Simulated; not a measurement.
Question: The mean radii <r> (bohr) of the occupied orbitals of an atom or ion are listed with their occupations. Calculated with a radial shooting solver on a logarithmic mesh with Libxc functionals: non-relativistic Kohn-Sham, exchange-only PBE, spin-polarised, spherical densities, point nucleus.

| orbital | occ. | <r> |
|---|---|---|
| 1s up | 1 | 0.01591 |
| 1s down | 1 | 0.01591 |
| 2s up | 1 | 0.06652 |
| 2s down | 1 | 0.06652 |
| 2p up | 3 | 0.05607 |
| 2p down | 3 | 0.05607 |
| 3s up | 1 | 0.1652 |
| 3s down | 1 | 0.1652 |
| 3p up | 3 | 0.1565 |
| 3p down | 3 | 0.1565 |
| 3d up | 5 | 0.1355 |
| 3d down | 5 | 0.1354 |
| 4s up | 1 | 0.3506 |
| 4s down | 1 | 0.3506 |
| 4p up | 3 | 0.3494 |
| 4p down | 3 | 0.3494 |
| 4d up | 5 | 0.3444 |
| 4d down | 5 | 0.3443 |
| 4f up | 7 | 0.3287 |
| 4f down | 7 | 0.3286 |
| 5s up | 1 | 0.7189 |
| 5s down | 1 | 0.7165 |
| 5p up | 3 | 0.7478 |
| 5p down | 3 | 0.7450 |
| 5d up | 5 | 0.8265 |
| 5d down | 5 | 0.8233 |
| 6s up | 1 | 1.620 |
| 6s down | 1 | 1.656 |
| 6p up | 3 | 1.835 |
| 6p down | 3 | 1.887 |
| 5f up | 7 | 1.192 |
| 7s up | 1 | 4.354 |

Name the element and its charge. Open shells, if any, are filled with parallel spins first.

Answer: Z = 95, americium, charge +1: Am+ in [Rn] 5f7 7s1. The 1s radius gives Z: for a bare nucleus <r> = 1.5/Z, 0.01579 bohr for Z = 95, and screening makes it slightly larger (0.01591 here). The occupations add up to 94, and the charge is Z minus that.

Run time: the calculation behind this took 0.31 s of wall time on one thread (processor not recorded).
